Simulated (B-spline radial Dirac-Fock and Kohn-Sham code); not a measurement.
Magnetic form factor of the 5d shell of Ac¹⁴⁺

System: Ac¹⁴⁺ in the configuration [Xe] 4f14 5d7.

Method: Dirac-Fock orbitals of the configuration average with a finite nucleus. Computed with an atomic code on a B-spline grid. ⟨j_K⟩ is the integral of the 5d radial density with the spherical Bessel function j_K(4πsr), s = sin θ/λ.

| s (Å⁻¹) | ⟨j0⟩ | ⟨j2⟩ | ⟨j4⟩ |
| --- | --- | --- | --- |
| 0 | 1.0000 | 0.0000 | 0.0000 |
| 0.04 | 0.9895 | 0.0042 | 0.0000 |
| 0.05 | 0.9837 | 0.0065 | 0.0000 |
| 0.06 | 0.9766 | 0.0093 | 0.0000 |
| 0.08 | 0.9587 | 0.0164 | 0.0001 |
| 0.09 | 0.9480 | 0.0206 | 0.0002 |
| 0.11 | 0.9231 | 0.0303 | 0.0003 |
| 0.13 | 0.8941 | 0.0415 | 0.0006 |
| 0.16 | 0.8434 | 0.0607 | 0.0014 |
| 0.19 | 0.7854 | 0.0821 | 0.0027 |
| 0.23 | 0.6997 | 0.1124 | 0.0055 |
| 0.28 | 0.5843 | 0.1505 | 0.0111 |
| 0.33 | 0.4670 | 0.1851 | 0.0194 |
| 0.4 | 0.3123 | 0.2219 | 0.0354 |
| 0.48 | 0.1647 | 0.2417 | 0.0586 |
| 0.58 | 0.0385 | 0.2317 | 0.0896 |
| 0.69 | -0.0274 | 0.1871 | 0.1176 |
| 0.83 | -0.0341 | 0.1105 | 0.1324 |
| 1 | 0.0037 | 0.0334 | 0.1169 |
| 1.2 | 0.0396 | -0.0075 | 0.0730 |
| 1.45 | 0.0422 | -0.0049 | 0.0226 |

Radial moments of the shell: ⟨r²⟩ = 0.8918, ⟨r⁴⟩ = 1.139, ⟨r⁶⟩ = 1.942 in powers of bohr.
